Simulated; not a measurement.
Molecular dynamics of AlBCl₃H₃O

Input:

```yaml
crystal:
  periodic: [false, false, false]
  atoms:
    - { symbol: Al, position_ang: [0.08274, -1.54651, 0.284113] }
    - { symbol: Cl, position_ang: [1.958797, -0.174173, 0.524425] }
    - { symbol: H, position_ang: [0.129508, -2.460342, -1.019891] }
    - { symbol: H, position_ang: [-0.573883, -1.887242, 1.686648] }
    - { symbol: B, position_ang: [0.009759, 1.343483, -0.00651] }
    - { symbol: O, position_ang: [-0.686795, 0.141054, -0.440757] }
    - { symbol: Cl, position_ang: [0.558781, 2.453248, -1.320223] }
    - { symbol: Cl, position_ang: [-0.393183, 1.976663, 1.623623] }
    - { symbol: H, position_ang: [-1.085625, 0.153918, -1.331428] }
magnetization:
  spin_polarized: true
basis:
  gaussian: { orbitals: "6-31G" }
hamiltonian:
  xc: b3lyp
md:
  timestep: 0.5
  n_steps: 200
  ensemble: nve
  temperature: 100.0
  initial_velocities: maxwell_boltzmann
  seed: 9579
```

Launched with:

```bash
$ dft run input.yaml --threads 2 --pin off --max-ram 3072MiB --backend cpu --events-out ev --progress --plain --runs-dir out
```

It starts at the highest image of a converged band, a first-order saddle point between two minima.

Output, in part (one step line in 7, the closing report, with atoms numbered from 0):

```
md step     0: t =     0.00 fs  T =   100.0 K  F+E_penalty+E_count = -46939.48326102 eV  E_kin = 0.090482 eV  conserved = -46939.39277902 eV  (26 SCF iters)
md step     7: t =     3.50 fs  T =    78.3 K  F+E_penalty+E_count = -46939.46360723 eV  E_kin = 0.070889 eV  conserved = -46939.39271851 eV  (22 SCF iters)
md step    14: t =     7.00 fs  T =    50.5 K  F+E_penalty+E_count = -46939.43840132 eV  E_kin = 0.045738 eV  conserved = -46939.39266347 eV  (23 SCF iters)
md step    21: t =    10.50 fs  T =    51.8 K  F+E_penalty+E_count = -46939.43960397 eV  E_kin = 0.046909 eV  conserved = -46939.39269520 eV  (23 SCF iters)
md step    28: t =    14.00 fs  T =    57.8 K  F+E_penalty+E_count = -46939.44506167 eV  E_kin = 0.052321 eV  conserved = -46939.39274025 eV  (23 SCF iters)
md step    35: t =    17.50 fs  T =    43.8 K  F+E_penalty+E_count = -46939.43237512 eV  E_kin = 0.039658 eV  conserved = -46939.39271733 eV  (23 SCF iters)
md step    42: t =    21.00 fs  T =    32.6 K  F+E_penalty+E_count = -46939.42217049 eV  E_kin = 0.029501 eV  conserved = -46939.39266910 eV  (23 SCF iters)
md step    49: t =    24.50 fs  T =    49.3 K  F+E_penalty+E_count = -46939.43731742 eV  E_kin = 0.044615 eV  conserved = -46939.39270243 eV  (23 SCF iters)
md step    56: t =    28.00 fs  T =    65.3 K  F+E_penalty+E_count = -46939.45186592 eV  E_kin = 0.059126 eV  conserved = -46939.39274038 eV  (23 SCF iters)
md step    63: t =    31.50 fs  T =    57.0 K  F+E_penalty+E_count = -46939.44431539 eV  E_kin = 0.051603 eV  conserved = -46939.39271236 eV  (23 SCF iters)
md step    70: t =    35.00 fs  T =    48.9 K  F+E_penalty+E_count = -46939.43697814 eV  E_kin = 0.044286 eV  conserved = -46939.39269193 eV  (23 SCF iters)
md step    77: t =    38.50 fs  T =    57.0 K  F+E_penalty+E_count = -46939.44426852 eV  E_kin = 0.051558 eV  conserved = -46939.39271090 eV  (22 SCF iters)
md step    84: t =    42.00 fs  T =    60.7 K  F+E_penalty+E_count = -46939.44763420 eV  E_kin = 0.054909 eV  conserved = -46939.39272486 eV  (22 SCF iters)
md step    91: t =    45.50 fs  T =    47.8 K  F+E_penalty+E_count = -46939.43595664 eV  E_kin = 0.043257 eV  conserved = -46939.39269951 eV  (21 SCF iters)
md step    98: t =    49.00 fs  T =    43.2 K  F+E_penalty+E_count = -46939.43179584 eV  E_kin = 0.039104 eV  conserved = -46939.39269144 eV  (23 SCF iters)
md step   105: t =    52.50 fs  T =    57.4 K  F+E_penalty+E_count = -46939.44462393 eV  E_kin = 0.051899 eV  conserved = -46939.39272472 eV  (22 SCF iters)
md step   112: t =    56.00 fs  T =    62.3 K  F+E_penalty+E_count = -46939.44912987 eV  E_kin = 0.056403 eV  conserved = -46939.39272638 eV  (22 SCF iters)
md step   119: t =    59.50 fs  T =    50.6 K  F+E_penalty+E_count = -46939.43846338 eV  E_kin = 0.045777 eV  conserved = -46939.39268672 eV  (27 SCF iters)
md step   126: t =    63.00 fs  T =    51.8 K  F+E_penalty+E_count = -46939.43951287 eV  E_kin = 0.046828 eV  conserved = -46939.39268489 eV  (22 SCF iters)
md step   133: t =    66.50 fs  T =    73.3 K  F+E_penalty+E_count = -46939.45905424 eV  E_kin = 0.066309 eV  conserved = -46939.39274551 eV  (23 SCF iters)
md step   140: t =    70.00 fs  T =    77.5 K  F+E_penalty+E_count = -46939.46283862 eV  E_kin = 0.070099 eV  conserved = -46939.39273940 eV  (23 SCF iters)
md step   147: t =    73.50 fs  T =    59.2 K  F+E_penalty+E_count = -46939.44627730 eV  E_kin = 0.053604 eV  conserved = -46939.39267346 eV  (23 SCF iters)
md step   154: t =    77.00 fs  T =    57.6 K  F+E_penalty+E_count = -46939.44478737 eV  E_kin = 0.052110 eV  conserved = -46939.39267782 eV  (22 SCF iters)
md step   161: t =    80.50 fs  T =    78.9 K  F+E_penalty+E_count = -46939.46411103 eV  E_kin = 0.071383 eV  conserved = -46939.39272826 eV  (23 SCF iters)
md step   168: t =    84.00 fs  T =    90.8 K  F+E_penalty+E_count = -46939.47488700 eV  E_kin = 0.082137 eV  conserved = -46939.39274990 eV  (23 SCF iters)
md step   175: t =    87.50 fs  T =    77.9 K  F+E_penalty+E_count = -46939.46318135 eV  E_kin = 0.070489 eV  conserved = -46939.39269248 eV  (23 SCF iters)
md step   182: t =    91.00 fs  T =    74.5 K  F+E_penalty+E_count = -46939.46002328 eV  E_kin = 0.067364 eV  conserved = -46939.39265940 eV  (22 SCF iters)
md step   189: t =    94.50 fs  T =    97.7 K  F+E_penalty+E_count = -46939.48115956 eV  E_kin = 0.088432 eV  conserved = -46939.39272787 eV  (23 SCF iters)
md step   196: t =    98.00 fs  T =   111.9 K  F+E_penalty+E_count = -46939.49400379 eV  E_kin = 0.101250 eV  conserved = -46939.39275389 eV  (23 SCF iters)
md step   200: t =   100.00 fs  T =   107.0 K  F+E_penalty+E_count = -46939.48952525 eV  E_kin = 0.096811 eV  conserved = -46939.39271463 eV  (26 SCF iters)
Total energy: -46939.48980879 eV, -1724.9944337442 hartree
Atom 0 at     0.026242    -1.593875     0.329585 Å, force    -0.148602     0.088210    -0.209429 eV/Å
Atom 1 at     1.868037    -0.022882     0.443690 Å, force    -0.065526    -0.035281     0.015409 eV/Å
Atom 2 at     0.091138    -2.688221    -0.834847 Å, force     0.068752     0.161679     0.037785 eV/Å
Atom 3 at    -0.458455    -1.843833     1.823922 Å, force    -0.012933     0.074938    -0.078636 eV/Å
Atom 4 at     0.179080     1.234190     0.021625 Å, force     0.067416     0.100186    -0.166709 eV/Å
Atom 5 at    -0.652649     0.085520    -0.458790 Å, force     0.291989    -0.517647     0.535725 eV/Å
Atom 6 at     0.632117     2.439866    -1.287142 Å, force    -0.080875    -0.098177    -0.015508 eV/Å
Atom 7 at    -0.393010     1.936727     1.619303 Å, force    -0.032619     0.012538     0.012604 eV/Å
Atom 8 at    -1.401488     0.214164    -1.058542 Å, force    -0.087601     0.213554    -0.131240 eV/Å
Dipole moment:    -0.605845    -0.597667    -0.350814 e Å
```

The run went to its last step. The conserved energy stayed within 0.014 meV per atom of its start (net change 0.0071 meV per atom), so the integration is sound. A run of 0.1 ps of so small a system gives no equilibrium averages. The orbitals were unrestricted but ended closed-shell. Limits of this set-up: no polarisation functions.

Between its relaxed ends the band would form Cl2–B5. These pairs go: Cl2–B5 2.53 → 2.15 Å. In the last frame they stand as after the step (other bonds may differ from the relaxed reactants and products). It ends as one piece, AlBCl3H3O. Pairs count as bonded within 1.25 times the sum of covalent radii (0.12 Å more for H–H).

Last frame:

```xyz
9
Properties=species:S:1:pos:R:3
Al 0.026 -1.594 0.330
Cl 1.868 -0.023 0.444
H 0.091 -2.688 -0.835
H -0.459 -1.844 1.824
B 0.179 1.234 0.022
O -0.653 0.086 -0.459
Cl 0.632 2.440 -1.287
Cl -0.393 1.937 1.619
H -1.401 0.214 -1.058
```

The run took 8 min on 2 threads of Intel(R) Xeon(R) 6975P-C (Granite Rapids), with other jobs on the host, peak memory 0.32 GiB.
